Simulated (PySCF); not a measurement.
Species: Si(vinyl)3(NMeEt), C₉H₁₇NSi.
Geometry (PBE0-D3(BJ)/def2-SVP, Å), atoms numbered from 1 in this order:
```
atom  x, y, z in Å
Si1    0.4868    0.2131    0.0705
C2     0.4613    0.2386    1.9426
C3     1.5664    0.3638    2.6870
H4    -0.5036    0.1945    2.4670
H5     2.5611    0.4306    2.2311
H6     1.5330    0.4091    3.7818
C7     2.2480    0.1506   -0.5668
C8     2.8832    1.1980   -1.1061
H9     2.7907   -0.8015   -0.4823
H10    2.3891    2.1707   -1.2154
H11    3.9198    1.1375   -1.4587
C12   -0.3123    1.7957   -0.5567
C13   -0.5494    2.8703    0.2056
H14   -0.6153    1.8415   -1.6128
H15   -0.2702    2.8911    1.2660
H16   -1.0287    3.7764   -0.1843
N17   -0.3395   -1.2154   -0.4943
C18   -0.3410   -1.5029   -1.9074
C19   -1.3718   -1.8783    0.2738
C20   -2.7725   -1.2984    0.1074
H21   -0.2746   -2.5924   -2.0882
H22   -1.2411   -1.1368   -2.4413
H23    0.5334   -1.0396   -2.3923
H24   -1.3808   -2.9501   -0.0041
H25   -1.0907   -1.8517    1.3392
H26   -3.5090   -1.8659    0.6978
H27   -2.8028   -0.2482    0.4394
H28   -3.0992   -1.3234   -0.9437
```

The closed-shell ground state was solved at several levels (PySCF, density fitting, gas phase, non-relativistic).

```
          level  basis functions  total energy (Eh)  HOMO (eV)  LUMO (eV)  gap (eV)  dipole (D)
 B3LYP/pcSseg-1              279          -697.3704      -5.82      -0.55      5.27        0.15
B3LYP/def2-SVPD              360          -697.0560      -5.85      -0.64      5.21        0.12
```

Q: Estimate the row for PBE0/pcSseg-1, a basis of 279 functions; the other rows only guide the guess.

A: Total energy -696.7075 Eh, HOMO -6.03 eV, LUMO -0.37 eV, gap 5.66 eV, dipole 0.13 D.

Q: Over all these levels, which gives the widest orbital gap and which the narrowest?

A: PBE0/pcSseg-1 (global hybrid, 25 % exact exchange) has the widest, 5.66 eV, and B3LYP/def2-SVPD (global hybrid, 20 % exact exchange) the narrowest, 5.21 eV. Functional and basis both differ between the two, so the spread mixes both effects.

Q: How far do the dipole and the HOMO energy spread over the levels?

A: The dipole runs from 0.12 to 0.15 D (mean 0.13 D) and the HOMO from -6.03 to -5.82 eV.

One conformer stands for the species.

Wall times with 28 atoms in the input: B3LYP/pcSseg-1 NMR shielding, 24 s; PBE0/pcSseg-1 NMR shielding, 38 s; TDDFT B3LYP/def2-SVPD, 57 s. They ran on 2 threads of AMD EPYC 9R45. Each time covers all that its run computed. The hosts were shared with other jobs.
